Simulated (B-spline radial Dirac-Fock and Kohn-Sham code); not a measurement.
Magnetic form factor of the 5d shell of Db³³⁺

System: Db³³⁺, configuration [Xe] 4f14 5d4 (predicted ground configuration).

Input of the calculation (task.json; shells as n, l, electrons):

```json
{"items": [{
  "Z": 105,
  "q": 33,
  "cfg": [[1, 0, 2], [2, 0, 2], [2, 1, 6], [3, 0, 2], [3, 1, 6], [3, 2, 10], [4, 0, 2], [4, 1, 6], [4, 2, 10], [4, 3, 14], [5, 0, 2], [5, 1, 6], [5, 2, 4]],
  "A": 268,
  "rrms": 5.9599,
  "do": ["scatter"],
  "s": [0.0, 0.09, 0.11, 0.14, 0.17, 0.2, 0.25, 0.31, 0.37, 0.46, 0.56, 0.68, 0.84, 1.02, 1.25, 1.53, 1.87, 2.29, 2.8, 3.43, 4.2, 5.13, 6.28],
  "pz": [0, 0.1, 0.2, 0.3, 0.4, 0.5, 0.6, 0.8, 1.0, 1.2, 1.4, 1.6, 1.8, 2.0, 2.5, 3.0, 4.0, 5.0, 7.0, 10.0, 15.0, 20.0, 30.0, 40.0, 60.0, 100.0],
  "hv_scatter": [1000, 8047.8, 17479.3, 20000, 30000, 50000, 200000, 500000]
}]}
```

Command: `python xray_run.py task.json out`

Model: Dirac-Fock densities. Program: a radial B-spline solver. ⟨j_K⟩ is the integral of the 5d radial density with the spherical Bessel function j_K(4πsr), s = sin θ/λ.

```csv
s (Å⁻¹),⟨j0⟩,⟨j2⟩,⟨j4⟩
0,1.0000,0.0000,0.0000
0.09,0.9769,0.0092,0.0000
0.11,0.9656,0.0137,0.0001
0.14,0.9448,0.0218,0.0002
0.17,0.9195,0.0317,0.0004
0.2,0.8901,0.0431,0.0007
0.25,0.8328,0.0647,0.0016
0.31,0.7528,0.0940,0.0035
0.37,0.6642,0.1248,0.0068
0.46,0.5235,0.1696,0.0147
0.56,0.3700,0.2107,0.0281
0.68,0.2089,0.2396,0.0501
0.84,0.0576,0.2373,0.0845
1.02,-0.0199,0.1885,0.1186
1.25,-0.0177,0.0978,0.1361
1.53,0.0335,0.0145,0.1116
```

Radial moments of the shell: ⟨r²⟩ = 0.3910, ⟨r⁴⟩ = 0.2116, ⟨r⁶⟩ = 0.1445 in powers of bohr.
